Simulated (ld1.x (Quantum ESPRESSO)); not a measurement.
LDA (PZ) PAW dataset for plutonium (Pu), scalar-relativistic all-electron reference.

```
Element                 : plutonium (Pu)
Generator               : ld1.x (Quantum ESPRESSO) 7.5
Type                    : PAW
Functional              : LDA (PZ)
Relativity              : scalar-relativistic
Frozen core             : [Xe] 4f14 5d10
Valence charge          : 16
Reference configuration : 5f6 6s2 6p6 6d0 7s1 7p0 (charge +1)
Partial waves           : 6s (bound): rcut 1.95, rcutus 2.35 bohr; 7s (bound): rcut 1.95, rcutus 2.35 bohr; 6p (bound): rcut 2.80, rcutus 3.30 bohr; 7p (bound, empty): rcut 2.80, rcutus 3.30 bohr; 6d (bound, empty): rcut 3.30, rcutus 3.80 bohr; 6d channel at 1.25 Ry: rcut 3.30, rcutus 3.80 bohr; 5f (bound): rcut 1.15, rcutus 1.40 bohr; 5f channel at 3.55 Ry: rcut 1.15, rcutus 1.40 bohr
Local potential         : all-electron potential smoothed inside 2.05 bohr (lloc = -1)
Core correction         : a·sin(br)/r model core inside 0.95 bohr
Augmentation charge     : BESSEL, radius 1.15 bohr
```

Poles of the logarithmic derivatives, all-electron (AE) and pseudo (PS). s: poles at -0.0, 3.7 (AE) and -0.0, 3.6 (PS) Ry. p: poles at -2.1, 0.9, 5.0 (AE) and -2.3, -2.1, 0.7, 4.3 (PS) Ry. d: poles at -0.3, 2.5 (AE) and -0.3, 2.3, 4.8 (PS) Ry. f: poles at -0.6, 1.5, 4.8 (AE) and -0.6, 1.5, 4.8 (PS) Ry. Test radius 4.11 bohr.

- Configuration tests: test run stopped at test 1 of 9 (negative norm?)
- Lowest eigenvalue of the overlap operator: -0.31 (p channel); it is negative, so in a basis up to 400 Ry S is not positive definite and the file is unfit for use

The ghost test of this file was not conclusive. Its overlap operator is not positive definite in a basis up to 400 Ry (lowest eigenvalue p -0.31), so the file is unfit for use: the generalised eigenproblem breaks down once the basis is large enough, and its test numbers describe a broken file.

Time and hardware: the run behind this took 1.5 s on one thread (processor not recorded).
